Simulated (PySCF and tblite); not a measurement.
C₅H₈O₂, numbered as in [CH3:1][O:2][C:3](=[O:4])[CH:5]1[CH2:6][CH2:7]1.

Conformers came from 90 starts (ETKDG and KDG, MMFF94s, GFN2-xTB); geometries are PBE0-D3(BJ)/def2-SVP. Weights use B3LYP-D3(BJ)/def2-TZVP (IEF-PCM, chloroform) energies plus GFN2-xTB zero-point and thermal terms (modes under about 100 cm⁻¹ blended into free rotors). Symmetry numbers and mirror images are counted. Conformers within 3 kcal/mol (GFN2-xTB free energy) were kept, 8 at most. GIAO shieldings: PBE0/pcSseg-1 (IEF-PCM, chloroform). Shifts are against TMS (¹H), TMS (¹³C) at the same level. Codes: tblite and PySCF.

Torsions listed: C1–O2–C3–O4, O2–C3–C5–C6.

```
conformer     shape  weight %  dipole D
        1  0°, 148°      96.3      2.11
        2  0°, -34°       3.7      2.79
```

Question: How do the computed shifts compare with measured ones?

Answer: 
```
nucleus  signal  leading conformer  average  measured                                          medium
     ¹H      H5               1.55     1.55      1.61  not stated per compound (mostly CDCl3 or CCl4)
    ¹³C      C5               14.6     14.6      12.2  not stated per compound (mostly CDCl3 or CCl4)
    ¹³C   C6/C7               11.7     11.6       7.7  not stated per compound (mostly CDCl3 or CCl4)
```

Measured values: Pretsch, Buehlmann, Badertscher, Structure Determination of Organic Compounds, 4th ed. (2009). Mean difference for ¹³C: 3.15 ppm, scatter 0.75 ppm. The computed shifts are unscaled and lack vibrational corrections.

Time and hardware: the run behind this (15 atoms in its input) took 3.2 min of wall time on one thread of Arm Neoverse V2. The host was shared with other jobs, which can slow a run.
